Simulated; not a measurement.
Exchange energies: the exact (Fock) value of the Kohn-Sham orbitals and density-functional approximations, as 100 (|E| - |E exact|)/|E exact|, negative where the magnitude is too small. Species: Br2+ [Ar] 3d10 4s2 4p3; Re+ [Xe] 4f14 5d5 6s1; Tl3+ [Xe] 4f14 5d10; Ce4+ [Xe]. Calculated with a radial shooting solver on a logarithmic mesh with Libxc functionals: non-relativistic Kohn-Sham, LDA (Slater exchange, Perdew-Wang correlation), spin-polarised, spherical densities, point nucleus. Every spin shell is full or empty, so the densities are truly spherical. Functionals are evaluated on that one density, not self-consistently.

[
 {"functional": "exact (hartree)", "Br2+": "-88.9255", "Re+": "-309.755", "Tl3+": "-351.398", "Ce4+": "-198.490"},
 {"functional": "LDA", "Br2+": "-5.55", "Re+": "-3.81", "Tl3+": "-3.79", "Ce4+": "-4.59"},
 {"functional": "PW86", "Br2+": "+0.11", "Re+": "-0.25", "Tl3+": "-0.41", "Ce4+": "-0.25"},
 {"functional": "OPTX", "Br2+": "+0.92", "Re+": "+1.93", "Tl3+": "+1.91", "Ce4+": "+1.38"},
 {"functional": "WC", "Br2+": "-0.93", "Re+": "-0.53", "Tl3+": "-0.63", "Ce4+": "-0.80"},
 {"functional": "EV93", "Br2+": "+0.09", "Re+": "-0.39", "Tl3+": "-0.52", "Ce4+": "-0.38"},
 {"functional": "APBE", "Br2+": "+0.49", "Re+": "+0.37", "Tl3+": "+0.23", "Ce4+": "+0.29"},
 {"functional": "revTPSS", "Br2+": "-0.75", "Re+": "-0.81", "Tl3+": "-0.91", "Ce4+": "-0.93"},
 {"functional": "SCAN", "Br2+": "+0.29", "Re+": "+0.15", "Tl3+": "+0.05", "Ce4+": "+0.13"},
 {"functional": "MVS", "Br2+": "+0.07", "Re+": "+0.14", "Tl3+": "+0.08", "Ce4+": "+0.05"}
]

Cost: 4 timed runs behind this took 0.26 to 0.43 s of wall time each, on one thread (processor not recorded).
